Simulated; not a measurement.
Correlation energies from several functionals, in hartree. Species: Si3+ [Ne] 3s1; Lr+ [Rn] 5f14 7s2; Po4+ [Hg]. Method: non-relativistic Kohn-Sham, PBE, spin-polarised, spherical densities, point nucleus; computed with a radial shooting solver on a logarithmic mesh with Libxc functionals. Every spin shell is full or empty, so the densities are truly spherical. Functionals are evaluated on that one density, not self-consistently.

PW92: Si3+ -0.90830; Lr+ -11.049; Po4+ -8.5828
VWN5: Si3+ -0.91298; Lr+ -11.092; Po4+ -8.6174
Wigner: Si3+ -0.54706; Lr+ -5.5406; Po4+ -4.3599
Chachiyo: Si3+ -0.89267; Lr+ -10.939; Po4+ -8.4932
PBEsol: Si3+ -0.47431; Lr+ -7.4078; Po4+ -5.6392
LYP: Si3+ -0.45522; Lr+ -5.6814; Po4+ -4.4368
P86: Si3+ -0.45293; Lr+ -7.4517; Po4+ -5.6637
TPSS: Si3+ -0.40185; Lr+ -6.6535; Po4+ -5.0408
revTPSS: Si3+ -0.41136; Lr+ -6.7017; Po4+ -5.0795
r2SCAN: Si3+ -0.40206; Lr+ -6.7351; Po4+ -5.0816
B95: Si3+ -0.48054; Lr+ -8.3367; Po4+ -6.3019
Tao-Mo: Si3+ -0.36267; Lr+ -6.5381; Po4+ -4.9347

Time and hardware: 3 timed runs behind this took 0.18 to 0.51 s of wall time each, on one thread (processor not recorded).
